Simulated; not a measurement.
```yaml
crystal:
  periodic: [false, false, false]
  atoms:
    - {symbol: Si, position_ang: [0.279147, 1.351576, 0.038370]}
    - {symbol: Si, position_ang: [1.032579, -0.252886, -0.177388]}
    - {symbol: Si, position_ang: [-0.413518, 0.069127, -0.733626]}
    - {symbol: Si, position_ang: [0.711573, 0.182631, 1.162405]}
    - {symbol: Si, position_ang: [-0.086724, -1.176339, 0.326662]}
    - {symbol: Si, position_ang: [-0.694100, 0.087133, 0.610234]}
    - {symbol: H, position_ang: [-1.488466, 0.325586, 1.118035]}
    - {symbol: H, position_ang: [1.929083, -0.379839, -0.711011]}
    - {symbol: H, position_ang: [-0.891366, -0.025454, -1.777286]}
basis:
  gaussian: {orbitals: "6-31++G**"}
total_charge: 1
hamiltonian: {xc: {name: B2PLYP}}
scf: {omitted_lower_state_checks: [starts]}
output: {forces: true}
```

```sh
$ dft run in.yaml --threads 4 --pin off --events-out ev --progress --plain --max-ram 4787MiB
```

It prints (some lines left out):

```
Functional definition: B2PLYP
1299 factors; integrals over basis functions are off by at most 8.8e-4 eV
mean field evaluation 1: about -47121.6073 eV, gradient 1.4e2 eV
mean field evaluation 2: about -47125.2292 eV, gradient 1.3e2 eV
mean field evaluation 4: about -47169.2858 eV, gradient 6.8e0 eV
mean field evaluation 8: about -47169.4847 eV, gradient 4.3e-1 eV
mean field evaluation 16: about -47169.7110 eV, gradient 8.0e-4 eV
mean field -47169.71096651 eV, -1733.4549052407 hartree, gradient 6.3e-6 eV, S^2 0.000000; 0 other end points of the search recorded, 0 dependent functions left out
30 core orbitals not correlated: weight in the atoms' cores, before any rotation towards them, 0.998 or more for the frozen orbitals, at most 0.003 for the correlated occupied ones
reference -47169.71117103 eV, -1733.4549127569 hartree; 13, 13 occupied and 113, 113 virtual orbitals, 1299 factors
second order -20.18466638 eV of doubles, -0.00000000 eV of singles
Total energy: -47175.16103096 eV, -1733.6551914151 hartree
Atom 0 at     0.279147     1.351576     0.038370 Å, force    10.053836    58.918059    -8.302179 eV/Å
Atom 1 at     1.032579    -0.252886    -0.177388 Å, force    53.366580    -8.458294   -39.608523 eV/Å
Atom 2 at    -0.413518     0.069127    -0.733626 Å, force   -21.554564     3.446213   -85.802329 eV/Å
Atom 3 at     0.711573     0.182631     1.162405 Å, force    34.467377    11.325919    80.476294 eV/Å
Atom 4 at    -0.086724    -1.176339     0.326662 Å, force    -4.736015   -93.630350     8.795602 eV/Å
Atom 5 at    -0.694100     0.087133     0.610234 Å, force   -57.348133    24.263193    51.330908 eV/Å
Atom 6 at    -1.488466     0.325586     1.118035 Å, force   -27.559844     8.144895    16.897415 eV/Å
Atom 7 at     1.929083    -0.379839    -0.711011 Å, force    19.320543    -2.752600   -11.630750 eV/Å
Atom 8 at    -0.891366    -0.025454    -1.777286 Å, force    -6.009781    -1.257035   -12.156439 eV/Å
Dipole moment:    -0.052858    -0.095242    -0.137418 e Å
Checks for a lower state left out: starts
```

In this input the geometry is squeezed to about two thirds of its size. Self-consistency was reached. The result belongs to that input, not to the species as meant.

The 6-31G sets use Cartesian d functions. Correlated methods freeze 30 core orbitals.

The run behind this (9 atoms in its input) needed 11 s of wall time on 4 threads of Arm Neoverse V2. The host was shared, and the program was a development build.
